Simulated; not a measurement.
Family: H-ended zinc-blende InN [110] rods of face-fused cages. All species are isolated molecules in the gas phase. Each species was relaxed from one start; no search for lower structures was made at this level. In the def2 sets, heavy atoms carry core potentials.

Calculation: PBE-D3(BJ)/def2-SVP.

```json
[
 {"species": "In7N7H20 rod of 2 cages", "LUMO (eV)": "?", "dipole moment (D)": "11.68", "vertical ionisation energy (Delta-SCF) (eV)": "7.51"},
 {"species": "In11N11H28 rod of 4 cages", "LUMO (eV)": "-2.75", "dipole moment (D)": "22.35", "vertical ionisation energy (Delta-SCF) (eV)": "6.80"},
 {"species": "In15N15H36 rod of 6 cages", "LUMO (eV)": "-3.16", "dipole moment (D)": "?", "vertical ionisation energy (Delta-SCF) (eV)": "6.40"},
 {"species": "In19N19H44 rod of 8 cages", "LUMO (eV)": "?", "dipole moment (D)": "45.99", "vertical ionisation energy (Delta-SCF) (eV)": "6.09"},
 {"species": "In23N23H52 rod of 10 cages", "LUMO (eV)": "-3.67", "dipole moment (D)": "59.12", "vertical ionisation energy (Delta-SCF) (eV)": "5.85"}
]
```

**Question.** Complete the blanks.

**Answer.** 
- In7N7H20 rod of 2 cages, LUMO (eV): -2.03
- In15N15H36 rod of 6 cages, dipole moment (D): 33.65
- In19N19H44 rod of 8 cages, LUMO (eV): -3.45
